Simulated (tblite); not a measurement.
Method: GFN2-xTB as coded in tblite; computed harmonic values from a numerical Hessian at the method's own geometry, unscaled. Against measured fundamentals such values can be off by several per cent, at times by over 20. Modes of hydrogen on silicon can be 10 to 20 % off. One conformer each. Open shells enter through the occupations alone, without spin polarisation, and single modes of such species can be off by tens of per cent. Thermal functions are those of the rigid rotor and harmonic oscillator, without mixing of conformers.

**Question.** Order these by their heat capacity Cp at 200 K, highest first (cal/(mol K)).
A. `C=CC[C](O)CC` [radical]
B. `[CH2][C@H]([SiH3])CCCl` [radical]
C. `CS(=O)(=O)[SiH2]` [radical]
D. `O[C@@H]1C[CH]CCC1` [radical]

**Answer.** B (26.6), A (26.0), C (22.5), D (21.0).

```
                SMILES  atoms  mass (u)  symmetry number  modes under 300 cm⁻¹  ZPE (kcal/mol)  S translation (cal/(mol K))  S rotation  S vibration  S spin     S    Cp
[CH2][C@H]([SiH3])CCCl     16    121.02                1                     7            75.6                         38.3        27.7         16.0     1.4  83.4  26.6
          C=CC[C](O)CC     18     99.08                1                     6            96.0                         37.7        26.7         17.7     1.4  83.5  26.0
      CS(=O)(=O)[SiH2]     10    108.98                1                     5            37.4                         38.0        25.7         14.3     1.4  79.4  22.5
     O[C@@H]1C[CH]CCC1     18     99.08                1                     4            98.3                         37.7        25.9          8.1     1.4  73.2  21.0
```

Entropies and Cp are for 200 K and 1 bar.

Timing: 4 timed runs behind this (GFN2-xTB harmonic vibrations; inputs of 10 to 18 atoms) needed 0.23 to 0.8 s of wall time each, on one thread of various Arm Neoverse processors. The hosts were shared with other jobs, which can slow a run.
